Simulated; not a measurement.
Values are calculated unless marked as measured or tabulated.
Lr3+, 100 electrons, occupied as [Rn] 5f14.

Level of theory: Dirac Kohn-Sham, Slater X-alpha with alpha = 0.718, spin-unpolarised, spherical densities, finite nucleus; Fermi nuclear charge, rms radius 5.95 fm (estimated from 0.836 A^(1/3) + 0.57 fm) (a radial shooting solver on a logarithmic mesh with Libxc functionals).

Energy parts (eV):
part                   energy
total             -1026935.46
kinetic            1351281.03
electron-nucleus  -2735900.28
Hartree             374240.13
exchange            -16556.34

Orbitals (lengths in bohr, moments of r in powers of bohr; r(90%) holds 90 % of the orbital's charge):
| orbital | occ. | eigenvalue (eV) | r(90%) |
|---|---|---|---|
| 1s1/2 | 2 | -153267.8 | 0.0215 |
| 2s1/2 | 2 | -29977.29 | 0.0753 |
| 2p1/2 | 2 | -29092.79 | 0.0643 |
| 2p3/2 | 4 | -22259.47 | 0.0801 |
| 3s1/2 | 2 | -7850.225 | 0.183 |
| 3p1/2 | 2 | -7429.435 | 0.175 |
| 3p3/2 | 4 | -5808.716 | 0.204 |
| 3d3/2 | 4 | -5143.494 | 0.181 |
| 3d5/2 | 6 | -4839.318 | 0.189 |
| 4s1/2 | 2 | -2144.050 | 0.381 |
| 4p1/2 | 2 | -1944.712 | 0.380 |
| 4p3/2 | 4 | -1498.407 | 0.435 |
| 4d3/2 | 4 | -1183.475 | 0.435 |
| 4d5/2 | 6 | -1105.624 | 0.451 |
| 4f5/2 | 6 | -690.0793 | 0.439 |
| 4f7/2 | 8 | -668.0390 | 0.447 |
| 5s1/2 | 2 | -521.2282 | 0.754 |
| 5p1/2 | 2 | -436.7210 | 0.780 |
| 5p3/2 | 4 | -317.4095 | 0.898 |
| 5d3/2 | 4 | -193.6617 | 0.995 |
| 5d5/2 | 6 | -176.1916 | 1.04 |
| 6s1/2 | 2 | -95.8780 | 1.67 |
| 6p1/2 | 2 | -69.9188 | 1.86 |
| 6p3/2 | 4 | -50.9834 | 2.25 |
| 5f5/2 | 6 | -38.6812 | 1.52 |
| 5f7/2 | 8 | -35.9753 | 1.58 |

The highest occupied level is 5f7/2 at -35.975 eV. Summed over all electrons, <r^2> = 46.29 bohr^2, which gives a Langevin (diamagnetic) susceptibility term of -36.7 x 10^-6 cm^3/mol. For comparison, the ionisation energy in NIST's Atomic Spectra Database is 43.6 eV (semi-empirical). In exact Kohn-Sham theory the highest level is minus the ionisation energy, but local and semilocal functionals leave it too shallow, through self-interaction and a potential that decays too fast; potentials with the right tail come closer. The density falls to 0.001 e/bohr^3 at r = 3.23 bohr. The electron density at the nucleus is 1.568e+07 e/bohr^3.

Cost: the calculation behind this took 0.2 s of wall time on one thread (processor not recorded).
